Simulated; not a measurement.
Species: (SiH3GeO1.5)8 cube (charge 0, multiplicity 1).

Computed with PBE-D3(BJ)/def2-SVP. No frequencies were computed at this level.

Input:
```yaml
crystal:
  periodic: [false, false, false]
  atoms:
    - { symbol: Ge, position_ang: [2.387748, -0.007247, 1.683314] }
    - { symbol: Ge, position_ang: [0.014565, 2.387125, 1.68233] }
    - { symbol: Ge, position_ang: [-2.379864, 0.014871, 1.69003] }
    - { symbol: Ge, position_ang: [-0.007288, -2.38006, 1.69157] }
    - { symbol: Ge, position_ang: [2.382477, -0.01407, -1.687671] }
    - { symbol: Ge, position_ang: [0.009349, 2.380637, -1.68937] }
    - { symbol: Ge, position_ang: [-2.384732, 0.008439, -1.681571] }
    - { symbol: Ge, position_ang: [-0.012152, -2.386791, -1.679324] }
    - { symbol: O, position_ang: [1.45005, 1.437067, 2.031654] }
    - { symbol: O, position_ang: [1.436957, -1.441451, 2.036844] }
    - { symbol: O, position_ang: [2.880615, -0.012196, -0.002923] }
    - { symbol: O, position_ang: [-1.428253, 1.450062, 2.037571] }
    - { symbol: O, position_ang: [0.013353, 2.877402, -0.004716] }
    - { symbol: O, position_ang: [-1.44172, -1.428284, 2.041272] }
    - { symbol: O, position_ang: [-2.875353, 0.015149, 0.005094] }
    - { symbol: O, position_ang: [-0.01228, -2.878688, 0.006964] }
    - { symbol: O, position_ang: [1.443349, 1.428079, -2.039008] }
    - { symbol: O, position_ang: [1.431152, -1.449968, -2.032137] }
    - { symbol: O, position_ang: [-1.435227, 1.442944, -2.037235] }
    - { symbol: O, position_ang: [-1.447065, -1.435681, -2.029042] }
    - { symbol: Si, position_ang: [4.288105, -0.011192, 3.023383] }
    - { symbol: H, position_ang: [5.136524, -1.17759, 2.747729] }
    - { symbol: H, position_ang: [3.938276, -0.047404, 4.449075] }
    - { symbol: H, position_ang: [5.103319, 1.18976, 2.800194] }
    - { symbol: Si, position_ang: [0.024138, 4.290762, 3.0175] }
    - { symbol: H, position_ang: [0.025972, 3.945203, 4.444556] }
    - { symbol: H, position_ang: [-1.157213, 5.126313, 2.767967] }
    - { symbol: H, position_ang: [1.210274, 5.117986, 2.762945] }
    - { symbol: Si, position_ang: [-4.280725, 0.024832, 3.029248] }
    - { symbol: H, position_ang: [-5.131255, -1.141593, 2.760756] }
    - { symbol: H, position_ang: [-5.093607, 1.22533, 2.796777] }
    - { symbol: H, position_ang: [-3.932818, -0.002454, 4.455472] }
    - { symbol: Si, position_ang: [-0.017344, -4.277681, 3.035501] }
    - { symbol: H, position_ang: [-1.171744, -5.136595, 2.741565] }
    - { symbol: H, position_ang: [-0.08159, -3.925405, 4.459828] }
    - { symbol: H, position_ang: [1.19392, -5.083098, 2.835097] }
    - { symbol: Si, position_ang: [4.276829, -0.026044, -3.035906] }
    - { symbol: H, position_ang: [5.118183, -1.199377, -2.768732] }
    - { symbol: H, position_ang: [5.101849, 1.167729, -2.811855] }
    - { symbol: H, position_ang: [3.920899, -0.054311, -4.460137] }
    - { symbol: Si, position_ang: [0.020147, 4.276582, -3.035635] }
    - { symbol: H, position_ang: [-1.120492, 5.152071, -2.738351] }
    - { symbol: H, position_ang: [-0.053357, 3.923717, -4.459263] }
    - { symbol: H, position_ang: [1.243306, 5.065412, -2.84001] }
    - { symbol: Si, position_ang: [-4.288252, 0.00735, -3.016781] }
    - { symbol: H, position_ang: [-5.139677, -1.155284, -2.733963] }
    - { symbol: H, position_ang: [-3.943478, -0.035693, -4.443422] }
    - { symbol: H, position_ang: [-5.099462, 1.210997, -2.795102] }
    - { symbol: Si, position_ang: [-0.02653, -4.285952, -3.020904] }
    - { symbol: H, position_ang: [-0.068452, -3.934992, -4.446075] }
    - { symbol: H, position_ang: [-1.19427, -5.130994, -2.741043] }
    - { symbol: H, position_ang: [1.172446, -5.105328, -2.80406] }
basis:
  gaussian: { orbitals: def2-svp }
hamiltonian:
  xc: pbe
  dispersion: d3bj
relax:
  max_steps: 150
  f_tol: 0.02
scf:
  lower_state_search: "off"
```

Output:

```
Functional definition: PBE
these checks for a lower state are left out or cut short: stability, starts, cluster_reference, orbital_swaps, neighbouring_geometries, increment
7484 factors; their error is unknown
mean field evaluation 1: about -539851.6857 eV, gradient 2.0e2 eV
mean field evaluation 2: about -539511.6695 eV, gradient 4.4e2 eV
mean field evaluation 4: about -539914.4031 eV, gradient 3.2e1 eV
mean field evaluation 8: about -539916.8031 eV, gradient 1.2e-1 eV
mean field evaluation 16: about -539916.2552 eV, gradient 2.3e-2 eV
mean field -539916.25522300 eV, -19841.5564110631 hartree, gradient 1.4e-6 eV, S^2 0.000000; 0 other end points of the search recorded, 0 dependent functions left out
reference -539916.25533267 eV, -19841.5564150934 hartree; 244, 244 occupied and 444, 444 virtual orbitals, 7484 factors
relax step   1: F+E_penalty+E_count = -539918.57355669 eV  Δ(F+E_penalty+E_count) = +0.000e0 eV  max|allowed force component| = 6.008e-1 eV/Å  Δτ_max = 0.0000 Å  (26 SCF iters, accepted)
these checks for a lower state are left out or cut short: stability, starts, cluster_reference, orbital_swaps, neighbouring_geometries, increment
7484 factors; their error is unknown
mean field evaluation 32: about -539916.9717 eV, gradient 3.2e-1 eV
mean field -539916.97209170 eV, -19841.5827555020 hartree, gradient 1.4e-6 eV, S^2 0.000000; 0 other end points of the search recorded, 0 dependent functions left out
reference -539916.97220254 eV, -19841.5827595751 hartree; 244, 244 occupied and 444, 444 virtual orbitals, 7484 factors
relax step   2: F+E_penalty+E_count = -539919.24454215 eV  Δ(F+E_penalty+E_count) = -6.710e-1 eV  max|allowed force component| = 2.703e-1 eV/Å  Δτ_max = 0.0740 Å  (23 SCF iters, accepted)
these checks for a lower state are left out or cut short: stability, starts, cluster_reference, orbital_swaps, neighbouring_geometries, increment
7484 factors; their error is unknown
mean field -539917.07757582 eV, -19841.5866319719 hartree, gradient 7.7e-6 eV, S^2 0.000000; 0 other end points of the search recorded, 0 dependent functions left out
reference -539917.07768775 eV, -19841.5866360853 hartree; 244, 244 occupied and 444, 444 virtual orbitals, 7484 factors
relax step   3: F+E_penalty+E_count = -539919.32403839 eV  Δ(F+E_penalty+E_count) = -7.950e-2 eV  max|allowed force component| = 9.026e-2 eV/Å  Δτ_max = 0.0430 Å  (21 SCF iters, accepted)
these checks for a lower state are left out or cut short: stability, starts, cluster_reference, orbital_swaps, neighbouring_geometries, increment
7484 factors; their error is unknown
mean field -539917.08328070 eV, -19841.5868416225 hartree, gradient 1.3e-6 eV, S^2 0.000000; 0 other end points of the search recorded, 0 dependent functions left out
reference -539917.08339277 eV, -19841.5868457409 hartree; 244, 244 occupied and 444, 444 virtual orbitals, 7484 factors
relax step   4: F+E_penalty+E_count = -539919.32254998 eV  Δ(F+E_penalty+E_count) = +1.488e-3 eV  max|allowed force component| = 1.267e-1 eV/Å  Δτ_max = 0.0127 Å  (25 SCF iters, rejected (line search))
these checks for a lower state are left out or cut short: stability, starts, cluster_reference, orbital_swaps, neighbouring_geometries, increment
7484 factors; their error is unknown
mean field -539917.08312569 eV, -19841.5868359259 hartree, gradient 1.6e-6 eV, S^2 0.000000; 0 other end points of the search recorded, 0 dependent functions left out
reference -539917.08323756 eV, -19841.5868400371 hartree; 244, 244 occupied and 444, 444 virtual orbitals, 7484 factors
relax step   5: F+E_penalty+E_count = -539919.32864146 eV  Δ(F+E_penalty+E_count) = -4.603e-3 eV  max|allowed force component| = 9.525e-3 eV/Å  Δτ_max = 0.0063 Å  (24 SCF iters, accepted)
Total energy: -539919.32875333 eV, -19841.6693612196 hartree
Atom 0 at     2.415262    -0.006871     1.702965 Å, force     0.001477    -0.000008     0.001136 eV/Å
Atom 1 at     0.013994     2.415452     1.702038 Å, force    -0.000084     0.001709     0.000860 eV/Å
Atom 2 at    -2.409066     0.015075     1.710046 Å, force    -0.001681     0.000007     0.001046 eV/Å
Atom 3 at    -0.007736    -2.408988     1.710782 Å, force    -0.000091    -0.001533     0.001154 eV/Å
Atom 4 at     2.410239    -0.014581    -1.708982 Å, force     0.001613    -0.000103    -0.001043 eV/Å
Atom 5 at     0.008395     2.408353    -1.711085 Å, force     0.000141     0.001569    -0.001161 eV/Å
Atom 6 at    -2.414207     0.008712    -1.701786 Å, force    -0.001674    -0.000241    -0.001145 eV/Å
Atom 7 at    -0.012306    -2.415961    -1.699881 Å, force    -0.000123    -0.001576    -0.001242 eV/Å
Atom 8 at     1.480044     1.467578     2.074303 Å, force    -0.003869    -0.004070    -0.005899 eV/Å
Atom 9 at     1.465398    -1.470647     2.079336 Å, force    -0.004650     0.004863    -0.005764 eV/Å
Atom 10 at     2.938279    -0.011624    -0.003777 Å, force    -0.009525    -0.000009    -0.000529 eV/Å
Atom 11 at    -1.457709     1.479132     2.081603 Å, force     0.004579    -0.004833    -0.005796 eV/Å
Atom 12 at     0.012473     2.935271    -0.005634 Å, force    -0.000239    -0.009446     0.000240 eV/Å
Atom 13 at    -1.473438    -1.459362     2.080184 Å, force     0.004255     0.003762    -0.007447 eV/Å
Atom 14 at    -2.936931     0.019011     0.004895 Å, force     0.008215     0.001005     0.000249 eV/Å
Atom 15 at    -0.010009    -2.940009     0.006508 Å, force     0.000859     0.008306    -0.000333 eV/Å
Atom 16 at     1.471870     1.456798    -2.084132 Å, force    -0.004673    -0.003980     0.005845 eV/Å
Atom 17 at     1.461115    -1.481157    -2.076134 Å, force    -0.004311     0.004306     0.005675 eV/Å
Atom 18 at    -1.466112     1.472784    -2.081666 Å, force     0.004253    -0.004668     0.005611 eV/Å
Atom 19 at    -1.477716    -1.465881    -2.068975 Å, force     0.004336     0.004529     0.007327 eV/Å
Atom 20 at     4.363473    -0.012508     3.076336 Å, force     0.002476    -0.000162     0.001781 eV/Å
Atom 21 at     5.184572    -1.228051     2.754066 Å, force    -0.001244     0.000065     0.000576 eV/Å
Atom 22 at     3.943436    -0.044067     4.517938 Å, force     0.000100     0.000909    -0.001007 eV/Å
Atom 23 at     5.157981     1.231750     2.800263 Å, force    -0.000133    -0.001274    -0.000800 eV/Å
Atom 24 at     0.024837     4.366665     3.071063 Å, force    -0.000045     0.002633     0.001603 eV/Å
Atom 25 at     0.026637     3.950117     4.514012 Å, force     0.000031    -0.000003    -0.000986 eV/Å
Atom 26 at    -1.202887     5.178593     2.772581 Å, force     0.000719    -0.000659     0.000028 eV/Å
Atom 27 at     1.257430     5.169001     2.766750 Å, force    -0.000663    -0.000681     0.000035 eV/Å
Atom 28 at    -4.355697     0.025072     3.085557 Å, force    -0.002434     0.000047     0.001925 eV/Å
Atom 29 at    -5.180944    -1.189612     2.770653 Å, force     0.001105     0.000313     0.000703 eV/Å
Atom 30 at    -5.146115     1.270233     2.801895 Å, force     0.000380    -0.001043    -0.000110 eV/Å
Atom 31 at    -3.935588     0.000795     4.527254 Å, force     0.000135     0.000596    -0.000769 eV/Å
Atom 32 at    -0.016431    -4.352537     3.090731 Å, force    -0.000050    -0.002339     0.002050 eV/Å
Atom 33 at    -1.220824    -5.183955     2.753327 Å, force    -0.000050     0.001563     0.001260 eV/Å
Atom 34 at    -0.072110    -3.928753     4.530489 Å, force     0.001745     0.000034    -0.000756 eV/Å
Atom 35 at     1.237736    -5.138150     2.834796 Å, force    -0.001331    -0.000016    -0.001021 eV/Å
Atom 36 at     4.353777    -0.025992    -3.088868 Å, force     0.002730    -0.000058    -0.001501 eV/Å
Atom 37 at     5.169038    -1.247176    -2.773154 Å, force    -0.000860     0.000450    -0.000380 eV/Å
Atom 38 at     5.156280     1.212897    -2.811821 Å, force    -0.000266    -0.000957     0.000548 eV/Å
Atom 39 at     3.928551    -0.050845    -4.529082 Å, force     0.000090     0.000702     0.001048 eV/Å
Atom 40 at     0.019053     4.352998    -3.089470 Å, force     0.000069     0.002590    -0.001723 eV/Å
Atom 41 at    -1.173173     5.200081    -2.747941 Å, force    -0.000352    -0.001495    -0.001112 eV/Å
Atom 42 at    -0.046844     3.930285    -4.529126 Å, force     0.001654     0.000115     0.000973 eV/Å
Atom 43 at     1.284343     5.121931    -2.837623 Å, force    -0.001611     0.000375     0.001318 eV/Å
Atom 44 at    -4.364278     0.009310    -3.072445 Å, force    -0.002389    -0.000008    -0.002058 eV/Å
Atom 45 at    -5.190382    -1.201288    -2.744323 Å, force     0.001080     0.000297    -0.000777 eV/Å
Atom 46 at    -3.947448    -0.029148    -4.514792 Å, force     0.000018     0.000953     0.000827 eV/Å
Atom 47 at    -5.152396     1.258141    -2.798745 Å, force     0.000257    -0.001032     0.000401 eV/Å
Atom 48 at    -0.026352    -4.363346    -3.074293 Å, force    -0.000040    -0.002571    -0.001764 eV/Å
Atom 49 at    -0.062589    -3.942536    -4.515555 Å, force     0.001015    -0.000077     0.000934 eV/Å
Atom 50 at    -1.242503    -5.181867    -2.747748 Å, force     0.000226     0.001075    -0.000683 eV/Å
Atom 51 at     1.217183    -5.160726    -2.803333 Å, force    -0.001169     0.000070     0.000655 eV/Å
Dipole moment:     0.000070    -0.000001     0.000028 e Å
Checks for a lower state left out: stability, starts, cluster_reference, orbital_swaps, neighbouring_geometries, increment
```

Cost: roughly 8 core-minutes.
